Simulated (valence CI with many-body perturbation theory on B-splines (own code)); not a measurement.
## E1 line list for Mc33+

Method: configuration interaction combined with many-body perturbation theory (CI+MBPT): four valence electrons over a frozen Dirac-Fock core [Xe] 4f14 5d10, radial functions for each j: 7 s, 7 p, 7 d, 7 f, 4 g, 2 h, with the one-electron correlation potential Σ1, the two-electron term Σ2, the three-electron term Σ3, Breit, model QED; selected CI, second order for the rest, scaled by the run's own slope (own B-spline code, finite nucleus).

No measured spectrum was set against this ion. As an estimate, large intervals hold to a few tenths of a per cent, small ones and those within an open d or f shell to about a per cent. The start configuration was taken from a lighter ion of the sequence.

Lines 51 to 100 of 561 in falling wavelength, among levels below 446670 cm⁻¹, chosen from the strongest by gf and those to the six lowest levels. Wavelengths and rates use the calculated energies. Electric multipoles are in the length gauge, E1 and E2 with the static RPA response of the core. Weak lines are less certain than strong ones. Lines between different terms over intervals too small for the method are left out, as are lines whose strength nearly cancels. Where a level lies close to another of its J and parity, the split of strength between their lines is uncertain. The highest levels of a list are the least certain.

Levels are named by their leading jj configuration (3d3/2^4 stands for four electrons in 3d with j = 3/2), which in mixed levels can hold well under half, so a name can repeat and another be missing. Letters in brackets count levels of one name in rising energy.

```csv
λ vac (Å),Upper,Lower,A (s⁻¹),S (a.u.) with core polarisation,S without
1237,(5f5/2 5f7/2^2 6s) J=7 [b],(5f5/2 5f7/2^3) J=8 [a],6.81e+03,9.53e-05,1.40e-04
1225,(5f5/2 5f7/2^3) J=6 [d],(5f5/2^2 5f7/2 6s) J=5 [d],8.69e+03,1.03e-04,1.53e-04
1217,(5f5/2^2 5f7/2^2) J=1 [b],(5f5/2^3 6s) J=2 [a],5.68e+04,1.52e-04,2.28e-04
1204,(5f5/2 5f7/2^2 6s) J=2 [b],(5f5/2 5f7/2^3) J=2 [a],5.05e+04,2.17e-04,3.25e-04
1202,(5f5/2 5f7/2 6s^2) J=4,(5f5/2 5f7/2^2 6s) J=5 [b],1.58e+04,1.21e-04,1.82e-04
1188,(5f5/2 5f7/2 6s^2) J=6,(5f5/2 5f7/2^2 6s) J=7 [c],2.88e+04,3.10e-04,4.60e-04
1188,(5f5/2^2 5f7/2 6s) J=3 [e],(5f5/2^2 5f7/2^2) J=4 [f],3.19e+04,1.84e-04,2.73e-04
1157,(5f5/2 5f7/2^2 6s) J=5 [d],(5f5/2 5f7/2^3) J=6 [a],1.08e+04,9.07e-05,1.32e-04
1153,(5f5/2^2 5f7/2 6s) J=5 [b],(5f5/2^3 5f7/2) J=4 [c],1.60e+04,1.33e-04,1.97e-04
1151,(5f5/2^2 5f7/2 6s) J=7 [b],(5f5/2^2 5f7/2^2) J=8 [a],1.04e+04,1.18e-04,1.74e-04
1148,(5f5/2^2 5f7/2 6s) J=4 [b],(5f5/2^3 5f7/2) J=3 [c],4.34e+04,2.92e-04,4.29e-04
1135,(5f5/2^3 6s) J=1,(5f5/2^4) J=0,2.17e+03,4.70e-06,6.10e-06
1125,(5f5/2^2 5f7/2 6s) J=3 [d],(5f5/2^2 5f7/2^2) J=3 [a],3.67e+04,1.81e-04,2.75e-04
1124,(5f5/2^3 6s) J=2 [b],(5f5/2^3 5f7/2) J=1 [a],8.55e+03,2.99e-05,4.26e-05
1123,(5f5/2 5f7/2^2 6s) J=6 [d],(5f5/2 5f7/2^3) J=6 [a],1.09e+04,9.90e-05,1.44e-04
1120,(5f5/2 5f7/2^2 6s) J=8 [a],(5f5/2^2 5f7/2^2) J=7 [c],1.91e+04,2.25e-04,3.34e-04
1119,(5f7/2^3 6s) J=8,(5f5/2 5f7/2^3) J=8 [b],5.21e+04,6.14e-04,9.09e-04
1114,(5f5/2 5f7/2^2 6s) J=3 [e],(5f5/2 5f7/2^3) J=4 [c],2.60e+04,1.24e-04,1.85e-04
1108,(5f5/2 5f7/2^2 6s) J=4 [b],(5f5/2^2 5f7/2^2) J=5 [e],2.57e+04,1.55e-04,2.31e-04
1092,(5f5/2^2 5f7/2 6s) J=4 [c],(5f5/2^3 5f7/2) J=3 [c],2.07e+04,1.20e-04,1.78e-04
1087,(5f5/2 5f7/2^3) J=5 [e],(5f5/2^2 5f7/2 6s) J=6 [c],1.31e+04,9.14e-05,1.38e-04
1082,(5f5/2 5f7/2^2 6s) J=4 [e],(5f5/2 5f7/2^3) J=4 [b],4.01e+04,2.26e-04,3.38e-04
1080,(5f5/2 5f7/2^2 6s) J=2 [e],(5f5/2 5f7/2^3) J=3 [d],4.07e+04,1.27e-04,1.83e-04
1078,(5f5/2 5f7/2^3) J=4 [d],(5f5/2^2 5f7/2 6s) J=5 [b],2.88e+04,1.60e-04,2.39e-04
1077,(5f5/2 5f7/2^2 6s) J=8 [a],(5f5/2^2 5f7/2^2) J=8 [c],2.99e+04,3.14e-04,4.65e-04
1075,(5f5/2 5f7/2^2 6s) J=3 [d],(5f5/2^2 5f7/2^2) J=4 [h],2.81e+04,1.21e-04,1.80e-04
1073,(5f7/2^3 6s) J=6,(5f5/2 5f7/2^3) J=5 [d],2.09e+04,1.65e-04,2.43e-04
1071,(5f5/2 5f7/2^2 6s) J=2 [d],(5f5/2 5f7/2^3) J=1 [a],3.40e+04,1.03e-04,1.51e-04
1071,(5f5/2 5f7/2^3) J=5 [d],(5f5/2^2 5f7/2 6s) J=5 [b],1.95e+04,1.30e-04,1.95e-04
1071,(5f5/2 5f7/2^2 6s) J=5 [e],(5f5/2^2 5f7/2^2) J=4 [h],4.15e+04,2.77e-04,4.12e-04
1070,(5f5/2^2 5f7/2 6s) J=6 [b],(5f5/2^3 5f7/2) J=6 [b],1.22e+04,9.60e-05,1.41e-04
1069,(5f5/2 5f7/2^2 6s) J=6 [b],(5f5/2^2 5f7/2^2) J=7 [c],1.34e+04,1.05e-04,1.60e-04
1064,(5f5/2 5f7/2^3) J=1 [c],(5f5/2^2 5f7/2 6s) J=2 [d],4.50e+04,8.04e-05,1.20e-04
1049,(5f5/2 5f7/2^2 6s) J=3 [f],(5f5/2 5f7/2^3) J=2 [d],3.93e+04,1.57e-04,2.31e-04
1042,(5f7/2^3 6s) J=4,(5f5/2 5f7/2^3) J=5 [d],1.90e+04,9.55e-05,1.42e-04
1038,(5f5/2^2 5f7/2^2) J=5 [e],(5f5/2^3 6s) J=5,1.58e+04,9.62e-05,1.43e-04
1034,(5f5/2^2 5f7/2 6s) J=2 [d],(5f5/2^2 5f7/2^2) J=2 [a],5.14e+04,1.41e-04,2.09e-04
1032,(5f5/2^2 5f7/2 6s) J=3 [c],(5f5/2^3 5f7/2) J=3 [c],2.41e+04,9.15e-05,1.36e-04
1021,(5f5/2^2 6s^2) J=0,(5f5/2^2 5f7/2 6s) J=1 [c],1.56e+05,8.17e-05,1.24e-04
1017,(5f7/2^3 6s) J=7,(5f5/2 5f7/2^3) J=7 [c],9.46e+03,7.36e-05,1.06e-04
1014,(5f5/2 5f7/2^2 6s) J=4 [a],(5f5/2^2 5f7/2^2) J=3 [c],2.13e+04,9.85e-05,1.44e-04
1013,(5f5/2 5f7/2 6s^2) J=3,(5f5/2^2 5f7/2 6s) J=4 [e],2.18e+04,7.83e-05,1.17e-04
1009,(5f5/2 5f7/2^2 6s) J=6 [c],(5f5/2^2 5f7/2^2) J=6 [e],1.58e+04,1.04e-04,1.58e-04
998.5,(5f5/2 5f7/2^2 6s) J=4 [f],(5f5/2 5f7/2^3) J=4 [b],4.73e+04,2.09e-04,3.11e-04
991.5,(5f5/2^2 5f7/2^2) J=4 [f],(5f5/2^3 6s) J=5,6.81e+04,2.95e-04,4.42e-04
989.2,(5f5/2^3 6s) J=3,(5f5/2^3 5f7/2) J=4 [a],4.68e+02,1.57e-06,1.86e-06
988.5,(5f5/2 5f7/2^2 6s) J=2 [c],(5f5/2^2 5f7/2^2) J=1 [b],4.02e+04,9.58e-05,1.42e-04
982.2,(5f5/2 5f7/2^2 6s) J=6 [c],(5f5/2^2 5f7/2^2) J=5 [e],4.59e+04,2.79e-04,4.16e-04
974.8,(5f5/2 5f7/2^2 6s) J=7 [c],(5f5/2 5f7/2^3) J=7 [a],1.09e+04,7.47e-05,1.12e-04
970.3,(5f5/2 5f7/2^2 6s) J=7 [b],(5f5/2^2 5f7/2^2) J=7 [c],2.32e+04,1.57e-04,2.33e-04
```

Timing: the calculation behind this took 3 min of wall time on one thread of Intel Xeon at 2.3 GHz. The host was shared with other jobs, which can slow a run.
